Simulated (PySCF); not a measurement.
An equivalent PySCF input for Ra (radium, neutral), [Rn] 7s2, closed-shell 1S, with the spin-free X2C one-electron Hamiltonian (Gaussian nucleus):

```python
from pyscf import gto, scf, dft, mp, cc
import basis_set_exchange as bse
mol = gto.M(atom="Ra 0 0 0", charge=0, spin=0, symmetry="D2h",
            basis=gto.basis.parse(bse.get_basis("ANO-RCC-VTZP", elements=["Ra"], fmt="nwchem")),
            nucmod="G")
mf = dft.UKS(mol, xc="PBEsol").sfx2c1e()
mf.irrep_nelec = {'Ag': (13, 13), 'B1g': (3, 3), 'B2g': (3, 3), 'B3g': (3, 3), 'Au': (1, 1), 'B1u': (7, 7), 'B2u': (7, 7), 'B3u': (7, 7)}
mf.kernel()
```

It reaches the same state as the run whose output follows, with an energy that differs only through the grid. The run itself started from symmetry-adapted Hartree-Fock orbitals and held the occupation by maximum overlap, on a logarithmic radial grid, so the iterations belong to that start.

```
SCF conv_tol = 1e-09
number electrons alpha = 44  beta = 44
XC functionals = PBEsol
    J. P. Perdew, A. Ruzsinszky, G. I. Csonka, O. A. Vydrov, G. E. Scuseria, L. A. Constantin, X. Zhou, and K. Burke.,  Phys. Rev. Lett. 100, 136406 (2008)
    J. P. Perdew, A. Ruzsinszky, G. I. Csonka, O. A. Vydrov, G. E. Scuseria, L. A. Constantin, X. Zhou, and K. Burke.,  Phys. Rev. Lett. 100, 136406 (2008)
cycle= 1 E= -24973.6083790327  delta_E= -0.00857  |g|= 0.0397  |ddm|= 0.217
cycle= 2 E= -24973.6087705278  delta_E= -0.000391  |g|= 0.0351  |ddm|= 0.075
cycle= 3 E= -24973.6092494019  delta_E= -0.000479  |g|= 0.00151  |ddm|= 0.0276
cycle= 4 E= -24973.6092512559  delta_E= -1.85e-06  |g|= 7.18e-05  |ddm|= 0.00277
cycle= 5 E= -24973.6092512604  delta_E= -4.55e-09  |g|= 1.5e-06  |ddm|= 0.000119
cycle= 6 E= -24973.6092512604  delta_E=    0  |g|= 8.32e-08  |ddm|= 5.44e-06
converged SCF energy = -24973.6092512604  <S^2> = 0  2S+1 = 1
```

Spin-orbit coupling, which splits the p, d and f shells strongly at this Z, is absent.
